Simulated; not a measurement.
Isoelectronic series with 48 electrons, each ion in its NIST ground configuration. Calculated with a radial shooting solver on a logarithmic mesh with Libxc functionals: Dirac Kohn-Sham, PBE, spin-unpolarised, spherical densities, finite nucleus; open shells are shared between the two j in proportion to 2j + 1; Fermi nuclear charge, rms radius of each element as measured or else 0.836 A^(1/3) + 0.57 fm. Total energies (hartree) and mean radii <r> (bohr) (* marks an orbital that is empty in some or all of the ions):

| ion | configuration | E (hartree) | 5s1/2* | 4d5/2 |
|---|---|---|---|---|
| Cd | [Kr] 4d10 5s2 | -5595.90857 | 2.900 | 1.298 |
| Sn2+ | [Kr] 4d10 5s2 | -6178.07345 | 2.217 | 1.097 |
| Te4+ | [Kr] 4d10 5s2 | -6793.24420 | 1.869 | 0.9645 |
| Xe6+ | [Kr] 4d10 5s2 | -7441.66279 | 1.637 | 0.8665 |
| Ba8+ | [Kr] 4d10 5s2 | -8123.6525 | 1.466 | 0.7897 |
| Ce10+ | [Kr] 4d10 5s2 | -8839.6028 | 1.332 | 0.7270 |
| Nd12+ | [Kr] 4d10 5s2 | -9589.9488 | 1.223 | 0.6746 |
| Sm14+ | [Kr] 4d10 4f1 5s1 | -10375.2189 | 1.142 | 0.6350 |
| Gd16+ | [Kr] 4d10 4f2 | -11196.8678 | 1.071 | 0.6004 |
| Dy18+ | [Kr] 4d10 4f2 | -12054.7375 | 1.002 | 0.5656 |
| Er20+ | [Kr] 4d10 4f2 | -12949.3527 | 0.9413 | 0.5348 |
| Yb22+ | [Kr] 4d10 4f2 | -13881.3426 | 0.8878 | 0.5074 |
| W26+ | [Kr] 4d10 4f2 | -15860.4156 | 0.7970 | 0.4603 |
| Os28+ | [Kr] 4d10 4f2 | -16909.0614 | 0.7581 | 0.4400 |
| Pt30+ | [Kr] 4d10 4f2 | -17998.3279 | 0.7227 | 0.4215 |
| Hg32+ | [Kr] 4d10 4f2 | -19129.1275 | 0.6903 | 0.4044 |
| Pb34+ | [Kr] 4d10 4f2 | -20302.5341 | 0.6604 | 0.3888 |
| Po36+ | [Kr] 4d10 4f2 | -21519.6318 | 0.6329 | 0.3743 |
| Rn38+ | [Kr] 4d10 4f2 | -22781.5176 | 0.6073 | 0.3608 |
| Ra40+ | [Kr] 4d10 4f2 | -24089.9298 | 0.5835 | 0.3483 |
| Th42+ | [Kr] 4d10 4f2 | -25446.0016 | 0.5612 | 0.3367 |
| U44+ | [Kr] 4d10 4f2 | -26851.3683 | 0.5404 | 0.3258 |
| Pu46+ | [Kr] 4d10 4f2 | -28307.9758 | 0.5208 | 0.3155 |

Estimate the row of Hf24+ ([Kr] 4d10 4f2).

Answer. E (hartree) -14851.4403; 5s1/2* 0.8400; 4d5/2 0.4827.

Cost: 24 timed runs behind this took 0.18 to 0.21 s of wall time each (median 0.19 s), on one thread (processor not recorded).
